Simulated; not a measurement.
Input: A basis named .json is the Basis Set Exchange file of that set.

Input:
```yaml
crystal:
  periodic: [false, false, false]
  atoms:
    - {symbol: O, position_ang: [1.12597235, 0.31349809, -0.45928207]}
    - {symbol: B, position_ang: [0.00766325, -0.00083978, 0.02086262]}
    - {symbol: O, position_ang: [-1.16366227, -0.30936783, 0.35667418]}
    - {symbol: H, position_ang: [2.03405412, -0.00587611, -0.34018973]}
    - {symbol: H, position_ang: [-1.77085104, -0.02296707, 1.05673972]}
basis:
  gaussian:
    orbitals: cc-pwCVTZ.json
total_charge: 1
magnetization: {spin_polarized: false}
correlation: {method: ccsd_t, frozen_orbitals: {B: 0, H: 0, O: 0}}
```

Task: Which total energy does the run end on?

Result: -176.19391 Eh (CCSD(T,full)/cc-pwCVTZ).
